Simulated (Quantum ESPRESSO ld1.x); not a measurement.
The numbers below are computed, except where a source is named.
Ac2+, configuration [Rn] 7s0.75 7p0.25 (fractional occupations, a model configuration). Code: ld1.x of Quantum ESPRESSO 7.5. Model: Dirac Kohn-Sham, revPBE, spin-unpolarised, spherical densities, point nucleus; open shells fill j = l - 1/2 first.

Radial electron density D(r) = 4 pi r^2 rho(r):

r (bohr)  D(r) (e/bohr)
0.002061          48.37
0.002418          57.85
0.002838          68.43
0.00333           79.91
0.00394           92.54
0.004623          104.5
0.005426          115.7
0.006367          125.2
0.007532          132.3
0.008839          135.5
0.01037           135.0
0.01217           131.2
0.01428           125.6
0.0169            120.5
0.01983           119.5
0.02327           124.5
0.02731           136.1
0.0323            152.3
0.03791           165.8
0.04448           170.9
0.0522            164.7
0.06126           150.8
0.07247           138.6
0.08504           139.1
0.0998            151.7
0.1171            163.6
0.1385            158.4
0.1626            133.9
0.1908            107.5
0.2239            98.77
0.2627            108.4
0.3108            116.3
0.3647            104.0
0.428             76.75
0.5023            51.98
0.5941            39.24
0.6972            35.03
0.8182            30.20
0.9602            22.75
1.127             15.67
1.333             10.98
1.564             8.465
1.836             6.373
2.154             4.227
2.548             2.332
2.99              1.213
3.509            0.6589
4.118            0.3858
4.832            0.2131
5.717           0.09307
6.708           0.03221
7.872          0.007967
9.238          0.001322
10.93         0.0001239

D(r) has 4 maxima, at r = 0.00935, 0.0441, 0.123, 0.308 bohr, and minima at 0.0189, 0.0779, 0.220 bohr, inside which lie 2.05, 10.92, 30.19 electrons.

Run time: the run behind this took 2 s of wall time on one thread (processor not recorded).
